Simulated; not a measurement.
Reactions of `BC(=C)O[SiH2]F`.

Program: an electronic-structure code. Geometries: PBE0-D4/def2-TZVP. ΔE: electronic, gas phase. CBS: MP2 limit from def2 TZ/QZ plus the TZ coupled-cluster correction, frozen cores. This one scheme is used for every species. DFT in def2-TZVPP. For Ge outer-core shells are correlated without core-valence functions, which leaves a few kJ/mol of doubt a bond. Scalar relativity is left out up to krypton. One conformer a species, not always the lowest.

```tsv
reaction	MP2/CBS(def2) (kJ/mol)	CCSD/CBS(def2) (kJ/mol)	PBE-D4 (kJ/mol)	r2SCAN-D4 (kJ/mol)	CCSD(T)/CBS(def2) (kJ/mol)
`BC(=C)O[SiH2]F` + `[CH3][Al]([CH3])[NH2]` → `B[NH][Al]([CH3])[CH3]` + `C=CO[SiH2]F`	-110	-111	-108	-109	-109
`BC(=C)O[SiH2]F` + `[OH][GeH3]` → `BC(=C)[O][GeH3]` + `O[SiH2]F`	-15	-12	-14	-13	-14
`BC(=C)O[SiH2]F` + `F[CH]([SiH3])[GeH3]` → `F[SiH2]C(F)[SiH3]` + `BC(=C)[O][GeH3]`	73	73	62	68	72
`BC(=C)O[SiH2]F` + `[AlH2][SH]` → `B[S][AlH2]` + `C=CO[SiH2]F`	-63	-60	-59	-58	-60
`BC(=C)O[SiH2]F` + `CO[SiH2]S` → `CO[SiH2]S[SiH2]F` + `BC(=C)O`	23	30	10	21	26
`BC(=C)O[SiH2]F` + `CCNC` → `BN(C)CC` + `C=CO[SiH2]F`	-137	-133	-133	-132	-134
`BC(=C)O[SiH2]F` + `CN[SiH2]O` → `CN([SiH2]O)[SiH2]F` + `BC(=C)O`	17	21	12	18	18
`BC(=C)O[SiH2]F` + H₂S → `BC(=C)S` + `O[SiH2]F`	-46	-35	-33	-32	-36
`BC(=C)O[SiH2]F` + `CBS` → `BSBC` + `C=CO[SiH2]F`	-54	-51	-47	-48	-50
`BC(=C)O[SiH2]F` + `[CH2]1[NH][AlH]1` → `[BH2][Al]1[CH2][NH]1` + `C=CO[SiH2]F`	50	41	38	43	43
```

Largest T1 diagnostic: 0.016, for `[BH2][Al]1[CH2][NH]1`.

Wall times of runs on species here (3 to 15 atoms): PBE-D4/def2-TZVPP single point (24 runs), 0.2 to 13 s each on 2 to 4 threads, plus one NVIDIA H100 GPU for 2 of the runs; PBE0-D4/def2-TZVP vibrational analysis (17 runs), 2.9 s to 17 min each on 2 to 4 threads, plus one NVIDIA H100 GPU for 2 of the runs. They ran on various AMD EPYC, Arm Neoverse and Intel Xeon processors (where recorded). Some hosts and some GPUs were shared, so the times are rough. The program was a development build.
